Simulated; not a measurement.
Reactions of CH$_{8}$O$_{4}$Si$_{2}$, SMILES `O[SiH2]C[Si](O)(O)O`.

Computed with an electronic-structure code on PBE0-D4/def2-TZVP structures; ΔE is electronic, products minus reactants. CBS: MP2 limit from def2 TZ/QZ plus the TZ coupled-cluster correction, frozen cores. This one scheme is used for every species. Functionals use def2-TZVPP. For Ti outer-core shells are correlated without core-valence functions, which leaves a few kJ/mol of doubt a bond. Scalar relativity is left out up to krypton. Each species was taken in one conformer, which may not be the lowest.

```csv
reaction,CCSD(T)/CBS(def2) (kJ/mol)
`O[SiH2]C[Si](O)(O)O` + `C=C[SiH](O)O` → `C=C[SiH](O)O[SiH2]O` + `C[Si](O)(O)O`,?
`O[SiH2]C[Si](O)(O)O` + `CF` → `O[Si](O)(O)CF` + `C[SiH2]O`,44
`O[SiH2]C[Si](O)(O)O` + `OCF` → `O[SiH2]OCF` + `C[Si](O)(O)O`,-80
`O[SiH2]C[Si](O)(O)O` + `OCS` → `O[SiH2]OCS` + `C[Si](O)(O)O`,-100
`O[SiH2]C[Si](O)(O)O` + `[CH3][Al]([OH])[OH]` → `[CH3][Al]([OH])[SiH2]O` + `OC[Si](O)(O)O`,?
`O[SiH2]C[Si](O)(O)O` + `CCS` → `CCS[Si](O)(O)O` + `C[SiH2]O`,-36
`O[SiH2]C[Si](O)(O)O` + `C[O][Ti]([OH])([O]C)[O]C` → `C[O][Ti]([O]C)([O]C)[O][Si](O)(O)O` + `C[SiH2]O`,-124
`O[SiH2]C[Si](O)(O)O` + `OC([SiH3])Cl` → `O[SiH2]C([SiH3])Cl` + `OC[Si](O)(O)O`,?
`O[SiH2]C[Si](O)(O)O` + `O[SiH2][SiH3]` → `O[SiH2]O[SiH2][SiH3]` + `C[Si](O)(O)O`,-107
`O[SiH2]C[Si](O)(O)O` + H₂S → `O[SiH2]S` + `C[Si](O)(O)O`,-44
```

(1) Fill in the missing values. (Estimate.)

Largest T1 diagnostic: 0.022, for `C[O][Ti]([OH])([O]C)[O]C`.

Results:

(1) The calculation gave: `O[SiH2]C[Si](O)(O)O` + `C=C[SiH](O)O` → `C=C[SiH](O)O[SiH2]O` + `C[Si](O)(O)O`: -105.7 kJ/mol; `O[SiH2]C[Si](O)(O)O` + `[CH3][Al]([OH])[OH]` → `[CH3][Al]([OH])[SiH2]O` + `OC[Si](O)(O)O`: +299.4 kJ/mol; `O[SiH2]C[Si](O)(O)O` + `OC([SiH3])Cl` → `O[SiH2]C([SiH3])Cl` + `OC[Si](O)(O)O`: +50.6 kJ/mol.

Wall times of runs on species here (3 to 24 atoms): PBE0-D4/def2-TZVPP single point (24 runs), 0.25 to 14 s each on 2 to 11 threads, plus one NVIDIA H100 GPU for 5 of the runs; PBE0-D4/def2-TZVP vibrational analysis (12 runs), 2.9 s to 2.4 min each on 2 to 4 threads. They ran on various AMD EPYC, Arm Neoverse and Intel Xeon processors (where recorded). Some hosts and some GPUs were shared with other jobs. The program was a development build.
